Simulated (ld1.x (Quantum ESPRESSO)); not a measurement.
revPBE TM dataset for calcium (Ca), scalar-relativistic all-electron reference.

ld1.x (Quantum ESPRESSO) 7.5 input, shortened:

```
&input
   title='Ca', zed=20., rel=1, dft='REVPBE', iswitch=3,
   config='[Ar] 3d0 4s1 4p1'
 /
 &inputp
   pseudotype=2, tm=.true., lloc=-1, rcloc=1.80,
   nlcc=.false.
 /
3
3S  1  0   2.00   0.00  1.85  1.85  0.0
3P  2  1   6.00   0.00  1.85  1.85  0.0
3D  3  2   0.00   0.00  1.55  1.55  0.0
 &test
   configts(1)='3s2 3p6 3d0 4s1 4p1'
 /
```

Occupied shells without a wave of their own: 4p, 4s. They enter only through the test configuration that unscreens the potential.

All-electron outer shells of the reference configuration (revPBE, scalar-relativistic, ld1.x):

```json
{"shell": "2s", "level (eV)": "-415.90", "outermost node (bohr)": "0.10", "outermost maximum (bohr)": "0.30"}
{"shell": "2p", "level (eV)": "-336.11", "outermost node (bohr)": "–", "outermost maximum (bohr)": "0.25"}
{"shell": "3s", "level (eV)": "-48.53", "outermost node (bohr)": "0.45", "outermost maximum (bohr)": "0.99"}
{"shell": "3p", "level (eV)": "-29.38", "outermost node (bohr)": "0.42", "outermost maximum (bohr)": "1.04"}
{"shell": "4s", "level (eV)": "-4.37", "outermost node (bohr)": "1.42", "outermost maximum (bohr)": "3.42"}
{"shell": "3d", "level (eV)": "-2.97", "outermost node (bohr)": "–", "outermost maximum (bohr)": "1.26"}
{"shell": "4p", "level (eV)": "-1.94", "outermost node (bohr)": "1.62", "outermost maximum (bohr)": "4.34"}
```

What the tests gave:

- Cutoffs needed: 30 Ry and 55 Ry (the cutoffs (Ry, on a coarse ladder) from which the occupation-weighted sum of valence levels, in a spherical-Bessel basis at the reference potential, stays within 10 and 1 mRy of its value at 400 Ry) The cutoffs count occupied waves only; the empty 3d level needs 60 Ry at the loose tolerance.
- Ghost test: no extra level below or beside the all-electron valence levels (s, p, d, f tested) (spherical-Bessel basis up to 400 Ry, 20 bohr box)
- Largest excitation error: -50 meV (all-electron minus pseudo) for 3s2 3p6 3d0 4s0 4p0, out of 7 test configurations

Generation and tests took about 1.8 s on one core of a shared server CPU.
